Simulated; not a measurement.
Reactions of C2H6Cl2Si, SMILES `CC([SiH3])(Cl)Cl`.

Program: an electronic-structure code. Geometries: PBE0-D4/def2-TZVP. ΔE: electronic, gas phase. CBS: MP2 limit from def2 TZ/QZ plus the TZ coupled-cluster correction, frozen cores. This one scheme is used for every species. Double bonds are as drawn, so ΔE can hold a change between cis and trans. def2 core potentials past Kr. For Ga, Sn outer-core shells are correlated without core-valence functions, which leaves a few kJ/mol of doubt a bond. Scalar relativity is left out up to krypton. Each species was taken in one conformer, which may not be the lowest.

Question: Order these by ΔE at CCSD(T)/CBS, lowest first. (Estimate.)
A. `CC([SiH3])(Cl)Cl` + `[NH2][SnH3]` → `[SiH3][NH][SnH3]` + `CC(Cl)Cl`
B. `CC([SiH3])(Cl)Cl` + `BN(C)[SiH3]` → `CN([SiH3])B[SiH3]` + `CC(Cl)Cl`
C. `CC([SiH3])(Cl)Cl` + `N[SiH](F)Cl` → `N[Si](F)([SiH3])Cl` + `CC(Cl)Cl`
D. `CC([SiH3])(Cl)Cl` + `[OH][Ga]([OH])[SH]` → `[OH][Ga]([SH])[O][SiH3]` + `CC(Cl)Cl`
E. `CC([SiH3])(Cl)Cl` + `O[SiH2]/C=C/Cl` → `O[SiH2]/C=C/[SiH3]` + `CC(Cl)(Cl)Cl`
F. `CC([SiH3])(Cl)Cl` + `C=CC[SiH3]` → `[SiH3]/C=C/C[SiH3]` + `CC(Cl)Cl`
G. `CC([SiH3])(Cl)Cl` + `OBCl` → `[SiH3]OBCl` + `CC(Cl)Cl`
H. `CC([SiH3])(Cl)Cl` + `[CH3][SnH]([NH2])[OH]` → `C[O][SnH]([CH3])[NH2]` + `[SiH3]C(Cl)Cl`

Answer: D (-111.2 kJ/mol), G (-95.9 kJ/mol), A (-70.4 kJ/mol), F (-15.1 kJ/mol), C (-1.8 kJ/mol), B (+9.2 kJ/mol), E (+18.9 kJ/mol), H (+76.0 kJ/mol).

Largest T1 diagnostic: 0.014, for `[OH][Ga]([OH])[SH]`.

Wall-clock times of runs on species here (5 to 15 atoms): PBE0-D4/def2-TZVP relaxation (20 runs), 8.5 s to 2.3 min each on 2 to 4 threads, plus one NVIDIA H100 GPU for one of the runs; PBE0-D4/def2-TZVP vibrational analysis (14 runs), 42 s to 3.8 min each on 2 to 4 threads. They ran on various AMD EPYC, Arm Neoverse and Intel Xeon processors (where recorded). Some hosts and some GPUs were shared, and the program was a development build.
